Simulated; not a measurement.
Q: Valence configurations of Cf+ (all share [Rn]). Method: Dirac Kohn-Sham, PBE, spin-unpolarised, spherical densities, point nucleus; open shells fill j = l - 1/2 first; computed with a radial shooting solver on a logarithmic mesh with Libxc functionals. Order these by energy: 5f9 7s1 7p1; 5f10 6d0.5 7s0.5; 5f10 7p1; 5f9 6d1 7s1; 5f9.5 7s1 7p0.5; 5f10 6d1; 5f10 7s0.5 7p0.5; 5f10 7s1; 5f11; 5f9.5 6d0.5 7s1.

A: From the lowest, in eV above it: 5f10 7s1 0.000; 5f10 6d0.5 7s0.5 1.295; 5f11 1.359; 5f10 7s0.5 7p0.5 1.723; 5f9.5 6d0.5 7s1 1.732; 5f9.5 7s1 7p0.5 2.446; 5f10 6d1 2.635; 5f10 7p1 3.466; 5f9 6d1 7s1 4.115; 5f9 7s1 7p1 6.130. NIST lists [Rn] 5f10 7s1 as the ground configuration; this level of theory agrees among the configurations tried. The energies are those of spherical spin-averaged densities, not of single terms.

Cost: 10 timed runs behind this took 0.21 to 0.25 s of wall time each (median 0.24 s), on one thread (processor not recorded).
